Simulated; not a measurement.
Species: CH3ClSi, charge 0, singlet. This is a silylene, whose ground state is the singlet. CH3ClSi (SMILES [Si](C)Cl).
B3LYP-D3(BJ)/def2-TZVP minimum from the program:
```
C
H 1 1.0922
H 1 1.0951 2 108.92
H 1 1.0951 2 108.92 3 -116.10
Si 1 1.8952 2 111.44 3 121.95
Cl 5 2.1104 1 98.41 2 -180.00
```
Charge 0, spin multiplicity 1.

Hartree-Fock and CCSD(T) correlation energies in hartree. Open shells are spin-unrestricted; no spin-orbit coupling. Cores are frozen in correlated methods. No relativity. The restricted determinant of CH3ClSi (C[Si]Cl, singlet) is unstable towards broken spin symmetry in at least one set run.

```json
[
 {"basis": "cc-pV(T+d)Z", "X": "3", "E(HF)": "-788.10911", "E(corr, CCSD(T))": "-0.53076"},
 {"basis": "cc-pV(Q+d)Z", "X": "4", "E(HF)": "-788.11780", "E(corr, CCSD(T))": "-0.56725"},
 {"basis": "cc-pV(5+d)Z", "X": "5", "E(HF)": "-788.11958", "E(corr, CCSD(T))": "withheld"}
]
```

Problem. Fit E(corr) = E∞ + A/X³ to X = 3 and 4, predict X = 5, and compare with the run.

Solution. A = (-0.53076 - (-0.56725))/(1/27 - 1/64) = 1.7042; E∞ = -0.56725 - A/64 = -0.59388; at X = 5, E∞ + A/125 = -0.58024. The run gave -0.57920, 1.04 mEh above the prediction. The same form on X = 4 and 5 gives E∞ = -0.59174, 2.14 mEh above the first estimate.
